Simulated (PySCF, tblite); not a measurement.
Isomers of C6H14ClFSi, one GFN2-xTB conformer each. Single-point energies are computed at PBE0/pcSseg-1 (PySCF, gas phase, no added dispersion term), electronic only.

Problem. Rank them by PBE0/pcSseg-1 energy, lowest first (kcal/mol).
A. `[CH3:1][CH:2]([CH3:3])[C@@:4]([SiH3:5])([CH2:6][F:7])[CH2:8][Cl:9]` with C1–C2–C4–Si5 79°, C2–C4–C6–F7 -162°, C2–C4–C8–Cl9 -59°
B. `[CH3:1][CH2:2][C@@:3]([CH3:4])([SiH3:5])[C@:6]([CH3:7])([F:8])[Cl:9]` with C1–C2–C3–C4 -57°, C2–C3–C6–C7 -59°
C. `[CH3:1][C@@H:2]([CH2:3][C:4]([CH3:5])([CH3:6])[F:7])[SiH2:8][Cl:9]` with C1–C2–C3–C4 180°, C2–C3–C4–C5 53°, C1–C2–Si8–Cl9 42°
D. `[CH3:1][CH2:2][CH2:3][Si@:4]([F:5])([CH2:6][CH3:7])[CH2:8][Cl:9]` with C1–C2–C3–Si4 -177°, C2–C3–Si4–F5 68°, C3–Si4–C6–C7 -176°, C3–Si4–C8–Cl9 72°
E. `[CH3:1][SiH2:2][C@@H:3]([Cl:4])[C@@H:5]([CH3:6])[C@H:7]([CH3:8])[F:9]` with C1–Si2–C3–Cl4 65°, Si2–C3–C5–C6 -52°, C3–C5–C7–C8 171°
F. `[CH3:1][CH2:2][C@@H:3]([F:4])[CH2:5][C@@H:6]([CH3:7])[SiH2:8][Cl:9]` with C1–C2–C3–F4 62°, C2–C3–C5–C6 175°, C3–C5–C6–C7 -71°, C5–C6–Si8–Cl9 161°

Solution. D (0.0), C (18.3), F (21.2), E (49.3), B (59.1), A (66.8).

As drawn, the lowest has an Si–F bond, which the highest lacks. GFN2-xTB itself gives, in the same order: 12.1, 0.0, 2.9, 36.7, 30.3, 36.5. GFN2-xTB puts C[C@@H](CC(C)(C)F)[SiH2]Cl lowest instead; measured from each level's own lowest isomer, the values differ by up to 30.3 kcal/mol (CC(C)[C@@]([SiH3])(CF)CCl: 36.5 against 66.8).

Problem. Which frontier levels, dipoles and rotational constants go with these structures?

Solution. 
| SMILES | HOMO (eV, PBE0/pcSseg-1) | LUMO (eV) | dipole (D) | A, B, C (MHz) |
| --- | --- | --- | --- | --- |
| CCC[Si@](F)(CC)CCl | -7.95 | 0.47 | 0.99 | 1255, 674.8, 553.0 |
| C[C@@H](CC(C)(C)F)[SiH2]Cl | -8.18 | 0.85 | 3.65 | 2193, 593.1, 530.8 |
| CC[C@@H](F)C[C@@H](C)[SiH2]Cl | -8.14 | 0.91 | 3.53 | 2630, 494.4, 448.9 |
| C[SiH2][C@@H](Cl)[C@@H](C)[C@H](C)F | -7.92 | 0.55 | 1.98 | 1506, 712.8, 612.9 |
| CC[C@@](C)([SiH3])[C@](C)(F)Cl | -8.46 | 0.47 | 2.25 | 1456, 950.8, 776.9 |
| CC(C)[C@@]([SiH3])(CF)CCl | -8.12 | 0.42 | 1.95 | 1241, 943.6, 764.2 |

Problem. What happens when harmonic zero-point energies from GFN2-xTB frequencies are added?

Solution. 
| SMILES | ZPE (kcal/mol) | electronic (kcal/mol) | with ZPE (kcal/mol) |
| --- | --- | --- | --- |
| CCC[Si@](F)(CC)CCl | 118.9 | 0.0 | 0.0 |
| C[C@@H](CC(C)(C)F)[SiH2]Cl | 116.9 | 18.3 | 16.3 |
| CC[C@@H](F)C[C@@H](C)[SiH2]Cl | 117.4 | 21.2 | 19.7 |
| C[SiH2][C@@H](Cl)[C@@H](C)[C@H](C)F | 115.6 | 49.3 | 46.0 |
| CC[C@@](C)([SiH3])[C@](C)(F)Cl | 114.7 | 59.1 | 54.9 |
| CC(C)[C@@]([SiH3])(CF)CCl | 115.4 | 66.8 | 63.4 |

The zero-point energies span 4.2 kcal/mol. The order is unchanged.

Wall time of the runs with 23 atoms in the input: PBE0/pcSseg-1 NMR shielding in PySCF (6 runs), 75 s to 2.1 min each. They ran on one thread of Arm Neoverse N1 or Arm Neoverse V1. The times give a sense of scale. The hosts were shared, so the times are rough.
